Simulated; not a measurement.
F₂Sc, charge +3, singlet, geometry from GFN2-xTB of the parent state (such geometries of metal compounds can be far from the true shape) (the multiplicity is a formal guess).

Here is a job for the program.
Input:
```yaml
crystal:
  periodic: [false, false, false]
  atoms:
    - {symbol: Sc, position_ang: [0.28637598, 0.13181402, 0.09608983]}
    - {symbol: F, position_ang: [-0.53787985, 1.05786481, -1.16690985]}
    - {symbol: F, position_ang: [-0.13033078, -1.36543086, 0.94270025]}
basis:
  gaussian:
    orbitals: def2-SVP
hamiltonian:
  xc: blyp
total_charge: 3
```

### Question
What does this run give for the number of basis functions, total energy?

### Answer

The number of basis functions is 59. The total energy is -958.1533 Eh.

### Question
Roughly what does it cost on one core?

### Answer
very roughly 12 core-seconds.
